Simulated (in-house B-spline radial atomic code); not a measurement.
A run on O- that did not converge. Method: non-relativistic wB97X, spin-polarised, spherical fractional occupations, point nucleus; computed with an all-electron radial atomic-structure program (B-spline basis).

Command:
```bash
python run_scf.py task.json out
```
Settings:
```
Z                8
configuration    [He] 2s2 2p5
hamiltonian      nr
method           wb97x
spin_polarised   True
```

First and last ten iterations of the last attempt (damped for 15 steps, keeping 80 % of the old Fock matrix, then DIIS):
```
 iter        energy (Eh)    residual
    1         -73.802311    1.51e-01
    2         -73.944842    1.53e-01
    3         -74.505145    1.02e-01
    4         -74.796385    6.31e-02
    5         -74.933468    3.72e-02
    6         -74.991406    2.10e-02
    7         -75.013530    1.17e-02
    8         -75.021414    6.16e-03
    9         -74.819688    3.78e-02
   10         -74.996116    1.94e-02
  111         -75.030349    3.46e-04
  112         -75.030371    5.69e-04
  113         -75.030357    3.88e-04
  114         -75.030374    9.07e-04
  115         -75.030346    6.39e-04
  116         -75.030370    4.17e-04
  117         -75.030368    2.88e-04
  118         -75.030358    7.98e-04
  119         -75.030365    4.96e-04
  120         -75.030342    7.95e-04
 not converged after 120 iterations
```

The smallest residual met was 2.9e-04; the threshold is about 1e-07. No energy from this run should be used.

Timing: the calculation behind this lasted 2.9 s of wall time on one thread (processor not recorded).
